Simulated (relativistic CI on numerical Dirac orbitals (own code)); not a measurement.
## Sensitivity of the levels of Fr XXXIX to α and to the nuclear radius

Computed by Dirac-Coulomb-Breit CI, separate exchange-only KLI orbitals for each configuration, derivatives by finite differences, unscaled Slater integrals, QED left out (own radial code, finite nucleus).

CI space (outside the closed core [Ar] 3d10 4p6 4d10): 4s2 4f3, 4s2 4f2 5s, 4s2 4f2 5p, 4s2 4f 5s2, 4s2 4f 5s 5p, 4s 4f4, 4s2 4f2 5d, 4s2 4f 5p2. Levels of other configurations are missing.

With x = (α/α₀)² − 1 an excitation energy changes as ω = ω₀ + qx; K = 2q/ω₀ is the relative enhancement. Terms are leading LS components, so labels can repeat. The field-shift factor is F = δν/δ⟨r²⟩ for the transition from the lowest level.

Lowest level 4s2 4f3 4I°_9/2.

```tsv
Level	ω₀ (cm⁻¹)	q (cm⁻¹)	K	F (GHz/fm²)
4s2 4f3 4F°_3/2	56697.0	2165	0.0764	1.01
4s2 4f3 4I°_11/2	68643.3	74190	2.16	5.67
4s2 4f3 4G°_5/2	88104.5	10980	0.249	2.09
4s2 4f3 2G°_9/2	101085.7	69050	1.37	5.87
4s2 4f3 4I°_13/2	109428.3	90430	1.65	7.36
4s2 4f3 4F°_5/2	120788.2	73230	1.21	6.42
4s2 4f3 4S°_3/2	121707.5	75290	1.24	6.54
4s2 4f3 2G°_7/2	122811.9	74250	1.21	6.54
4s2 4f3 2K°_15/2	136754.1	90890	1.33	7.87
4s2 4f3 4G°_7/2	144912.3	81270	1.12	7.31
4s2 4f3 2H°_11/2	163891.5	85300	1.04	7.91
4s2 4f3 4D°_1/2	165727.6	75510	0.911	7.3
4s2 4f3 4D°_3/2	167554.2	76240	0.91	7.37
```

At this charge energies of transitions that change n are usually good to better than 1 %, and those within a shell (Δn = 0) to a few per cent. Terms inside the open d or f shell come out 10 to 20 % too wide with unscaled integrals.
